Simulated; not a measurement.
Reactions of C2H5FZn (`C[CH2][Zn][F]`).

Computed with an electronic-structure code on PBE0-D4/def2-TZVP structures; ΔE is electronic, products minus reactants. CBS: MP2 limit from def2 TZ/QZ plus the TZ coupled-cluster correction, frozen cores. This one scheme is used for every species, atoms too. No spin–orbit coupling; open shells (•) take unrestricted orbitals. Spin–orbit coupling would lower the free atoms: a little for C, F. Elements past krypton have def2 core potentials. Bonds to Y, Zn are less sure, by a few kJ/mol each and by 10 to 20 or more in all where they break to atoms, as the def2 sets lack core-valence functions. Scalar relativity is left out up to krypton. One conformer a species, not always the lowest.

Task: Order these by ΔE at CCSD(T)/CBS, lowest first. (Best estimate.)
A. `C[CH2][Zn][F]` + BH₃ → `[BH2][Zn][CH2]C` + H–F
B. `C[CH2][Zn][F]` + `[CH3][Y]([CH3])[NH2]` → `C[CH2][Zn][NH2]` + `[CH3][Y]([CH3])[F]`
C. `C[CH2][Zn][F]` + `CC(C)(C)O` → `CC(C)(C)[O][Zn][F]` + `CC`
D. `C[CH2][Zn][F]` + CH₃SH → `C[S][Zn][F]` + `CC`
E. `C[CH2][Zn][F]` → 2 C• + F• + 5 H• + Zn (atom)
F. `C[CH2][Zn][F]` + `CSCO` → `COCSC` + `[CH3][Zn][F]`
G. `C[CH2][Zn][F]` + `CC` → `C[CH2][Zn][CH2]C` + H–F
H. `C[CH2][Zn][F]` + `Cc1cccnc1` → `C[CH2][Zn][CH3]` + `Fc1cccnc1`

Result: D (-100.5 kJ/mol), B (-60.6 kJ/mol), C (-49.1 kJ/mol), F (+22.9 kJ/mol), A (+113.4 kJ/mol), G (+123.2 kJ/mol), H (+157.8 kJ/mol), E (+3122.8 kJ/mol).

Largest T1 diagnostic: 0.017, for Zn (atom).

Wall times of runs on species here (2 to 16 atoms): PBE0-D4/def2-TZVP relaxation (19 runs), 0.76 s to 2.3 min each on 2 to 4 threads, plus one NVIDIA H100 GPU for 4 of the runs; PBE0-D4/def2-TZVP vibrational analysis (17 runs), 1.2 s to 4.9 min each on 2 to 4 threads, plus one NVIDIA H100 GPU for 4 of the runs. They ran on various AMD EPYC, Arm Neoverse and Intel Xeon processors (where recorded). Some hosts and some GPUs were shared, and the program was a development build.
